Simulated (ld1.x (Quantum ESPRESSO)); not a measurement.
Debugging a pseudopotential input (No (Z = 102), ld1.x (Quantum ESPRESSO) 7.5)

Command:

```bash
ld1.x < No.in > No.out
```

Input:

```
&input
   title='No', zed=102., rel=1, dft='PBE', iswitch=3,
   config='[Rn] 5f13.5 6d0.5 7s2 7p0',
   nld=4, rlderiv=3.55, eminld=-7.0, emaxld=5.0, deld=0.02
 /
 &inputp
   pseudotype=1, tm=.true., lloc=0,
   nlcc=.true., new_core_ps=.true., rcore=0.45,
   file_pseudopw='No.pp', file_wfcaegen='ae.wfc', file_wfcncgen='nc.wfc'
 /
4
6P  2  1   6.00   0.30  1.60  1.60  0.0
6D  3  2   0.50   0.00  3.25  3.25  0.0
5F  4  3  13.50   0.00  0.85  0.85  0.0
6S  1  0   2.00   0.00  1.30  1.30  0.0
 &test
   configts(1)='5f13.5 6s2 6p6 6d0.5 7s2 7p0'
 /
```

Output:

```
Program LD1 v.7.5

 %%%%%%%%%%%%%%%%%%%%%%%%%%%%%%%%%%%%%%%%%%%%%%%%%%%%%%%%%%%%%%%%%%%%%%%%%%%%%%
     Error in routine ld1_readin (1):
     unbound states must be empty
 %%%%%%%%%%%%%%%%%%%%%%%%%%%%%%%%%%%%%%%%%%%%%%%%%%%%%%%%%%%%%%%%%%%%%%%%%%%%%%

     stopping ...
```

This input was made by a single change from one that runs to its end. What was changed?

The change: an energy typed for the occupied state 6P. The program refuses the input: "ld1_readin: unbound states must be empty".
